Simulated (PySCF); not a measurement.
O₂Zr, charge +1, doublet, geometry from GFN2-xTB (such geometries of metal compounds can be far from the true shape) (the multiplicity is a formal guess) (all electrons, no relativity).

PySCF was given this input:
```python
from pyscf import gto, scf, dft

mol = gto.Mole()
mol.atom = '''
    Zr   -0.158260   -0.174937   -0.226376
    O     1.465873    0.634536   -0.334642
    O    -0.674573    0.240148    1.466522
'''
mol.basis = '3-21g'
mol.charge = 1
mol.spin = 1
mol.verbose = 4
mol.build()

mf = dft.UKS(mol)
mf.xc = 'blyp'
mf.kernel()
```

**Question.** Predict the HOMO energy from BLYP/3-21G run with PySCF.

**Answer.** -13.50 eV

**Question.** Predict the number of basis functions from BLYP/3-21G.

**Answer.** 54

**Question.** What Mulliken (on the basis functions themselves) charges in atom order does BLYP/3-21G give?

**Answer.** Zr1 1.38, O2 -0.19, O3 -0.19

**Question.** Estimate the total energy that BLYP/3-21G returns for this input.

**Answer.** -3673.6051 Eh

**Question.** What <S^2> does BLYP/3-21G give?

**Answer.** 0.771

These values belong to the state on which the SCF converged, which isn't shown to be the lowest.
